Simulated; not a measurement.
Values are calculated unless marked as measured or tabulated.
How relativity changes the ionisation of the rutherfordium ion Rf2+ ([Rn] 5f14 7s2) to Rf3+ ([Rn] 5f14 7s1). Spin-unpolarised spherical Kohn-Sham, BLYP, point nucleus unless stated (finite: rms radius 5.9532 fm), a radial shooting solver on a logarithmic mesh with Libxc functionals. A level marked "c x" has the speed of light scaled by that factor.

[
 {"level": "non-rel.", "E(Rf2+) (hartree)": "-34341.7701", "E(Rf3+) (hartree)": "-34341.0176", "IE (eV)": "20.476", "HOMO": "7s", "<r> HOMO (bohr)": "3.310"},
 {"level": "scalar-rel.", "E(Rf2+) (hartree)": "-38525.6067", "E(Rf3+) (hartree)": "-38524.7160", "IE (eV)": "24.238", "HOMO": "7s", "<r> HOMO (bohr)": "2.824"},
 {"level": "scalar-rel., finite nucleus", "E(Rf2+) (hartree)": "-38461.6470", "E(Rf3+) (hartree)": "-38460.7585", "IE (eV)": "24.175", "HOMO": "7s", "<r> HOMO (bohr)": "2.831"},
 {"level": "Dirac", "E(Rf2+) (hartree)": "-38779.8478", "E(Rf3+) (hartree)": "-38778.9585", "IE (eV)": "24.201", "HOMO": "7s1/2", "<r> HOMO (bohr)": "2.831"},
 {"level": "Dirac, finite nucleus", "E(Rf2+) (hartree)": "-38713.8214", "E(Rf3+) (hartree)": "-38712.9343", "IE (eV)": "24.139", "HOMO": "7s1/2", "<r> HOMO (bohr)": "2.838"},
 {"level": "Dirac, c x 2", "E(Rf2+) (hartree)": "-35178.7651", "E(Rf3+) (hartree)": "-35177.9890", "IE (eV)": "21.117", "HOMO": "7s1/2", "<r> HOMO (bohr)": "3.214"},
 {"level": "Dirac, c x 10", "E(Rf2+) (hartree)": "-34373.0892", "E(Rf3+) (hartree)": "-34372.3359", "IE (eV)": "20.500", "HOMO": "7s1/2", "<r> HOMO (bohr)": "3.307"},
 {"level": "Dirac, c x 100", "E(Rf2+) (hartree)": "-34342.0825", "E(Rf3+) (hartree)": "-34341.3300", "IE (eV)": "20.477", "HOMO": "7s1/2", "<r> HOMO (bohr)": "3.310"}
]

NIST Atomic Spectra Database: 23.84 eV (theoretical). The relativistic part of the total energy of Rf2+ is -4372 hartree (Dirac, finite nucleus), 13 % of the non-relativistic value. Spin polarisation and multiplet splitting of open shells are left out at every level.

Beside tabulated values, note that relativity, absent from the non-relativistic runs, is large for the heavy elements, and spin-unpolarised runs miss the spin-polarisation part of the exchange energy of open shells, and scalar-relativistic runs lack spin-orbit coupling.

Run times: 16 timed runs behind this took 0.17 to 0.25 s of wall time each (median 0.23 s), on one thread (processor not recorded).
